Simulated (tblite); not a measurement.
Species: C₇H₁₄P (charge +1).
SMILES with atom numbers: `[CH2:1]=[CH:2][CH2:3][P@H+:4]([CH3:5])[C:6](=[CH2:7])[CH3:8]` (hydrogens: H9, H10 on C1; H11 on C2; H12, H13 on C3; H14 on P4; H15, H16, H17 on C5; H18, H19 on C7; H20, H21, H22 on C8)

Cartesian coordinates in Å at the GFN2-xTB level; atoms count from 1:
```xyz
22
C7H14P angstrom
C      3.376   -0.459    0.349
C      2.356   -0.841   -0.395
C      0.968   -1.062    0.142
P     -0.156    0.171   -0.589
C      0.382    1.826   -0.104
C     -1.898   -0.118   -0.195
C     -2.784   -0.156   -1.183
C     -2.201   -0.294    1.257
H      3.278   -0.273    1.407
H      4.361   -0.339   -0.065
H      2.483   -1.040   -1.451
H      0.602   -2.060   -0.120
H      0.944   -0.948    1.230
H     -0.029    0.088   -1.961
H      0.283    1.945    0.976
H     -0.231    2.576   -0.604
H      1.428    1.960   -0.381
H     -2.505   -0.032   -2.217
H     -3.832   -0.313   -0.988
H     -3.275   -0.321    1.419
H     -1.782    0.521    1.848
H     -1.779   -1.229    1.626
```

Calculated harmonic vibrations of the isolated species, GFN2-xTB (tblite), most abundant isotopes, no scaling. The method is semi-empirical: single wavenumbers can be off by several per cent or more. Modes of hydrogen on phosphorus can be 10 to 20 % off. One conformer, not necessarily the lowest.

Harmonic wavenumbers (cm⁻¹): 29.0, 49.5, 62.2, 106.4, 110.6, 150.8, 164.7, 202.6, 232.7, 327.8, 366.6, 411.2, 423.9, 582.4, 643.9, 676.0, 709.9, 750.8, 781.4, 825.2, 867.2, 884.3, 917.5, 925.4, 930.3, 930.9, 933.0, 996.1, 1012.6, 1029.6, 1035.8, 1136.0, 1172.0, 1182.6, 1278.6, 1311.2, 1378.7, 1379.2, 1387.8, 1390.7, 1400.0, 1403.6, 1452.0, 1454.2, 1670.0, 1699.5, 2404.0, 2929.7, 2938.3, 2988.9, 2991.7, 2999.9, 3003.2, 3011.5, 3060.6, 3062.4, 3093.2, 3107.7, 3127.2, 3146.9.

A = 3180, B = 900.4, C = 866.5 MHz; mass 129.083 u (most abundant isotopes); point group C1, symmetry number 1.

Task: Zero-point energy?

Result: ½Σν̃ = 40316 cm⁻¹ = 482.29 kJ/mol.

Task: Entropy at 273.15 K, 1 bar (ideal gas, RRHO, classical rotation)?

Result: Translation 167.65, rotation 121.29, vibration 149.76: S = 438.7 J/(mol K).

Task: And Cp and H(273.15 K) − H(0)?

Result: Cp = 170.45 J/(mol K), of which vibrations give 137.19 (their classical limit is 60 R = 498.9); H(273.15 K) − H(0) = 29.23 kJ/mol without the zero-point energy, 20.14 from vibrations.

Task: Blend soft modes into free rotors: weight 1/[1 + (100 cm⁻¹/ν̃)⁴] for the oscillator and the rest for a rotor with moment μB/(μ + B), μ = h/(8π²ν), B = 10⁻⁴⁴ kg m². What vibrational entropy results?

Result: 132.76 J/(mol K) in place of 149.76, which changes −T·S at 273.15 K by +4.64 kJ/mol.

Task: How do the functions run with temperature in this model?

Result: 
| T (K) | S (J/(mol K)) | Cp (J/(mol K)) | H − H(0) (kJ/mol) | G − H(0) (kJ/mol) | ln q(vib) |
| --- | --- | --- | --- | --- | --- |
| 50 | 257.5 | 67.5 | 2.44 | -10.44 | 1.14 |
| 100 | 313.2 | 94.4 | 6.53 | -24.79 | 3.08 |
| 298.15 | 454.2 | 182.7 | 33.64 | -101.77 | 9.95 |
| 373.15 | 499.0 | 218.3 | 48.69 | -137.52 | 12.33 |
| 500 | 570.5 | 270.5 | 79.82 | -205.42 | 16.24 |
| 750 | 695.1 | 343.7 | 157.26 | -364.04 | 23.59 |
| 1000 | 801.1 | 392.8 | 249.71 | -551.41 | 30.38 |

q(vib) and H(0) count from the zero-point level.

Task: Which modes carry the vibrational entropy at 273.15 K?

Result: 29.0 cm⁻¹: 23.94; 49.5 cm⁻¹: 19.51; 62.2 cm⁻¹: 17.63; 106.4 cm⁻¹: 13.24; 110.6 cm⁻¹: 12.92; 150.8 cm⁻¹: 10.44 J/(mol K); the other 54 give 52.06 together.

Task: What must be added to the electronic energy to get the Gibbs energy at 273.15 K and 1 bar?

Result: ZPE + [H(273.15 K) − H(0)] − T·S = 482.29 + 29.23 − 119.83 = 391.69 kJ/mol.

Hindered rotation and anharmonicity are outside this model. Other conformers, if any are populated, would add a mixing term that is left out. The structure is chiral; the term R ln 2 for an equal mix with its mirror image is left out.

Hardware: one thread of an Intel Xeon Platinum 8488C (shared host). Cost: 0.88 s wall. The figure is for the frequency step alone.
